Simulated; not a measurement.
Effect of the nuclear size on neutral radon, [Rn]. Method: Dirac Kohn-Sham, relativistic LDA (MacDonald-Vosko exchange, VWN5 correlation), spin-unpolarised, spherical densities, finite nucleus; Fermi nuclear charge, rms radius 5.6915 fm; computed with a radial shooting solver on a logarithmic mesh with Libxc functionals. The rms radius is varied about that value; shifts are against it.

\begin{tabular}{lrrrrrrrrr}
rms radius (fm) & total energy shift (eV) & density at nucleus (e/bohr^3) & 1s1/2 shift (meV) & 2s1/2 shift (meV) & 5p1/2 shift (meV) & 6s1/2 shift (meV) & 6p1/2 shift (meV) & 6p3/2 shift (meV) & 7s1/2 (empty) shift (meV) \\ \hline
4.9687 & -47.3 & 3.949e+06 & -18500 & -2930 & -0.181 & -6.10 & 0.146 & 0.411 & -0.476 \\
5.35 & -22.8 & 3.81e+06 & -8920 & -1410 & -0.088 & -2.94 & 0.070 & 0.198 & -0.229 \\
5.6915 & 0 & 3.698e+06 & 0.000 & 0.000 & 0.000 & 0.000 & 0.000 & 0.000 & 0.000 \\
6.0216 & 22.7 & 3.598e+06 & 8890 & 1410 & 0.091 & 2.93 & -0.070 & -0.197 & 0.228 \\
6.7103 & 72.2 & 3.414e+06 & 28300 & 4470 & 0.298 & 9.29 & -0.221 & -0.628 & 0.726 \\
\end{tabular}

Slopes of the eigenvalues against <r^2> in GHz/fm^2, as finite differences over the two radii next to the reference (eigenvalue slopes, not the field-shift constants of lines): 1s1/2 564000, 2s1/2 89200, 5p1/2 5.68, 6s1/2 186, 6p1/2 -4.43, 6p3/2 -12.5, 7s1/2 (empty) 14.5.

Timing: 5 timed runs behind this needed 0.32 to 0.37 s of wall time each (median 0.33 s), on one thread (processor not recorded).
